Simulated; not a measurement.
Problem. These are the eigenvalues of the occupied orbitals of an atom or ion with whole-number occupations (eV). Calculated with a radial shooting solver on a logarithmic mesh with Libxc functionals: Dirac Kohn-Sham, PBE, spin-unpolarised, spherical densities, point nucleus.

orbital  eigenvalue
1s1/2     -98474.97
2s1/2     -17929.45
2p1/2     -17246.26
2p3/2     -14494.53
3s1/2     -4410.890
3p1/2     -4102.082
3p3/2     -3479.674
3d3/2     -2980.528
3d5/2     -2850.286
4s1/2     -1066.116
4p1/2     -930.1939
4p3/2     -773.7487
4d3/2     -554.4262
4d5/2     -525.2941
4f5/2     -239.0369
4f7/2     -231.9962
5s1/2     -220.1193
5p1/2     -170.9371
5p3/2     -138.2346
5d3/2      -67.8811
5d5/2      -63.4455
6s1/2      -39.9912
6p1/2      -27.8269
6p3/2      -23.4821

Which element is it, and in what charge state? The configuration may be excited. Open shells, if any, fill j = l - 1/2 first.

Solution. Z = 86, radon, charge +2: Rn2+ in [Hg] 6p4. The list shows which subshells hold electrons but not how many an open one holds; the 1s level, -3618.9 hartree, gives Z - s = 85.1 by -(Z - s)^2/2, which with screening and relativity narrows Z to a few neighbours, and the depths of the outer levels then fix element, charge and occupations together.

The run behind this needed 0.26 s on one thread (processor not recorded).
